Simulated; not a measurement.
The numbers below are computed, except where a source is named.
Species: Th+. Configuration: [Rn] 6d1 7s2 (the NIST ground configuration). Level of theory: scalar-relativistic Kohn-Sham, r2SCAN, spin-polarised, spherical densities, finite nucleus; open shells are filled with parallel spins first (spin-orbit coupling, left out, can overturn this in heavy ions); meta-GGA in the generalised Kohn-Sham scheme; Fermi nuclear charge, rms radius 5.7848 fm (a radial shooting solver on a logarithmic mesh with Libxc functionals).

Normalised radial functions P(r) = r R(r), r in bohr:

| r | 6s down | 7s down |
|---|---|---|
| 0.003201 | 0.1138 | 0.0429 |
| 0.004373 | 0.1238 | 0.0466 |
| 0.006022 | 0.1250 | 0.0471 |
| 0.008228 | 0.1107 | 0.0417 |
| 0.01133 | 0.0728 | 0.0274 |
| 0.0156 | 0.0064 | 0.0024 |
| 0.02132 | -0.0797 | -0.0301 |
| 0.02936 | -0.1628 | -0.0613 |
| 0.0401 | -0.1873 | -0.0706 |
| 0.05523 | -0.0978 | -0.0368 |
| 0.07606 | 0.1010 | 0.0382 |
| 0.1039 | 0.2599 | 0.0979 |
| 0.1431 | 0.1654 | 0.0618 |
| 0.1955 | -0.1800 | -0.0687 |
| 0.2692 | -0.3703 | -0.1385 |
| 0.3707 | -0.0051 | 0.0028 |
| 0.5065 | 0.4979 | 0.1882 |
| 0.6975 | 0.3551 | 0.1128 |
| 0.9529 | -0.4115 | -0.1846 |
| 1.312 | -0.9592 | -0.3005 |
| 1.793 | -0.8108 | -0.0153 |
| 2.469 | -0.3596 | 0.4137 |
| 3.4 | -0.0830 | 0.6086 |
| 4.645 | -0.0107 | 0.4690 |
| 6.396 | -0.0005 | 0.1997 |
| 8.738 | 0.0000 | 0.0439 |
| 12.03 | 0.0000 | 0.0040 |

6s down: eigenvalue -54.312 eV, 5 radial nodes at r = 0.0160, 0.0655, 0.168, 0.372, 0.816 bohr, <r> = 1.54 bohr, 90 % of the charge inside 2.18 bohr. 7s down: eigenvalue -9.851 eV, 6 radial nodes at r = 0.0160, 0.0654, 0.168, 0.369, 0.791, 1.81 bohr, <r> = 3.81 bohr, 90 % of the charge inside 5.43 bohr.

Time and hardware: the calculation behind this took 0.33 s on one thread (processor not recorded).
